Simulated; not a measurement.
The cluster Si4C5. Total charge 0; singlet. Geometry PBE0-D4/def2-SVP, basis def2-TZVP.

```tsv
atom	x (Å)	y (Å)	z (Å)
Si1	0.113	-2.001	2.995
Si2	0.477	2.044	-2.967
Si3	-0.883	0.917	-1.496
Si4	-1.734	-1.106	1.399
C5	-0.983	-0.097	-0.007
C6	1.120	1.134	-1.519
C7	0.362	-0.256	0.429
C8	1.180	0.421	-0.452
C9	0.348	-1.055	1.619
```

```
run  HOMO (eV)  LUMO (eV)
  A      -5.78      -3.44
  B      -5.37      -3.87
  C      -6.14      -3.07
  D      -5.54      -3.82
```

HSE06 is defined as in plane-wave codes, on full-range PBE exchange. Another isomer (singlet) lies 0.33 eV lower at PBE0-D4/def2-TZVP; other spin states weren't run for this one.

Task: The runs used HSE06, PBE, PBE0, r2SCAN. Estimate which is which.

Result: A HSE06 (range-separated); B PBE (0 % exact exchange); C PBE0 (25 % exact exchange); D r2SCAN (0 % exact exchange). Exact exchange lowers occupied and raises empty levels; among semilocal functionals meta-GGAs tend to open the gap a little, and such runs are hard to tell apart. The gap grows from 1.50 eV (PBE) to 3.07 eV (PBE0). The restricted singlet is unstable towards broken spin symmetry in Hartree–Fock (as tested in another run); at HSE06-D4/def2-TZVP, PBE-D4/def2-TZVP, PBE0-D4/def2-TZVP, r2SCAN-D4/def2-TZVP this wasn't settled.

Time and hardware: 4 timed runs behind this (inputs of 9 atoms) took 4.9 to 9 s of wall time each, on 4 threads of Intel Xeon Platinum 8488C. Of these: PBE-D4/def2-TZVP single point, 4.9 s; r2SCAN-D4/def2-TZVP single point, 7.5 s; PBE0-D4/def2-TZVP single point, 8.5 s. The times give a sense of scale, and aren't a controlled comparison. The hosts were shared with other jobs. The program was a development build.
